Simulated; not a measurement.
Values are calculated unless marked as measured or tabulated.
Species: Eu29+. Configuration: [Ar] 3d10 4s2 4p4. Code: a radial shooting solver on a logarithmic mesh with Libxc functionals. Model: non-relativistic Kohn-Sham, B86b exchange with PBE correlation, spin-polarised, spherical densities, point nucleus; open shells are filled with parallel spins first (spin-orbit coupling, left out, can overturn this in heavy ions); relativity is left out, which matters for an element this heavy.

Normalised radial functions P(r) = r R(r), r in bohr:

| r | 3p down | 3d down |
|---|---|---|
| 0.001463 | 0.0057 | 0.0000 |
| 0.00186 | 0.0090 | 0.0001 |
| 0.002384 | 0.0146 | 0.0001 |
| 0.00303 | 0.0231 | 0.0003 |
| 0.003852 | 0.0364 | 0.0005 |
| 0.004936 | 0.0577 | 0.0011 |
| 0.006275 | 0.0893 | 0.0022 |
| 0.008042 | 0.1387 | 0.0044 |
| 0.01022 | 0.2090 | 0.0087 |
| 0.013 | 0.3090 | 0.0168 |
| 0.01665 | 0.4509 | 0.0328 |
| 0.02117 | 0.6287 | 0.0616 |
| 0.02713 | 0.8474 | 0.1150 |
| 0.03449 | 1.0667 | 0.2045 |
| 0.04384 | 1.2393 | 0.3503 |
| 0.05618 | 1.2767 | 0.5827 |
| 0.07142 | 1.0680 | 0.9006 |
| 0.0908 | 0.5381 | 1.2991 |
| 0.1164 | -0.3238 | 1.7365 |
| 0.1479 | -1.2715 | 2.0729 |
| 0.1895 | -2.0180 | 2.1853 |
| 0.241 | -2.2042 | 1.9725 |
| 0.3063 | -1.8108 | 1.4802 |
| 0.3925 | -1.0857 | 0.8659 |
| 0.499 | -0.4708 | 0.3864 |
| 0.6344 | -0.1362 | 0.1205 |
| 0.8129 | -0.0223 | 0.0224 |
| 1.033 | -0.0020 | 0.0024 |
| 1.324 | -0.0001 | 0.0001 |
| 1.684 | 0.0000 | 0.0000 |

3p down: eigenvalue -2407.1 eV, 1 radial node at r = 0.107 bohr, <r> = 0.251 bohr, 90 % of the charge inside 0.374 bohr. 3d down: eigenvalue -2121.6 eV, 0 radial nodes, <r> = 0.222 bohr, 90 % of the charge inside 0.344 bohr.

Cost: the calculation behind this needed 0.13 s of wall time on one thread of Arm Neoverse V2. The host was shared with other jobs, which can slow a run.
